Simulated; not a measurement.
Results of a calculation; reference values are marked as such.
At0.7+, 84.3 electrons, occupied as [Hg] 6p4.3 (fractional occupations, a model configuration).

Code: a radial shooting solver on a logarithmic mesh with Libxc functionals. Model: Dirac Kohn-Sham, LDA (Slater exchange, Perdew-Wang correlation), spin-unpolarised, spherical densities, point nucleus; open shells are shared between the two j in proportion to 2j + 1.

Energy parts (eV):
| part | energy |
|---|---|
| total | -623558.02 |
| kinetic | 736311.28 |
| electron-nucleus | -1586704.57 |
| Hartree | 237811.12 |
| exchange-correlation | -10975.86 |

Orbitals (lengths in bohr, moments of r in powers of bohr; r(max) is where P^2 peaks):
| orbital | occ. | eigenvalue (eV) | r(max) |
|---|---|---|---|
| 1s1/2 | 2 | -95691.03 | 0.009296 |
| 2s1/2 | 2 | -17337.45 | 0.05456 |
| 2p1/2 | 2 | -16674.94 | 0.03965 |
| 2p3/2 | 4 | -14076.90 | 0.04772 |
| 3s1/2 | 2 | -4233.604 | 0.1536 |
| 3p1/2 | 2 | -3933.473 | 0.1428 |
| 3p3/2 | 4 | -3347.886 | 0.1591 |
| 3d3/2 | 4 | -2858.724 | 0.1230 |
| 3d5/2 | 6 | -2735.533 | 0.1274 |
| 4s1/2 | 2 | -1000.809 | 0.3440 |
| 4p1/2 | 2 | -869.2641 | 0.3409 |
| 4p3/2 | 4 | -722.7623 | 0.3735 |
| 4d3/2 | 4 | -509.4306 | 0.3633 |
| 4d5/2 | 6 | -482.1175 | 0.3730 |
| 4f5/2 | 6 | -203.7928 | 0.3249 |
| 4f7/2 | 8 | -197.2942 | 0.3294 |
| 5s1/2 | 2 | -192.1293 | 0.7363 |
| 5p1/2 | 2 | -144.9971 | 0.7665 |
| 5p3/2 | 4 | -114.9043 | 0.8417 |
| 5d3/2 | 4 | -48.0065 | 0.9502 |
| 5d5/2 | 6 | -44.0632 | 0.9786 |
| 6s1/2 | 2 | -25.3751 | 1.706 |
| 6p1/2 | 1.43333 | -14.6597 | 1.953 |
| 6p3/2 | 2.86667 | -11.3602 | 2.211 |

The highest occupied level is 6p3/2 at -11.360 eV. The density falls to 0.001 e/bohr^3 at r = 4.42 bohr.

Run time: the calculation behind this took 0.18 s on one thread (processor not recorded).
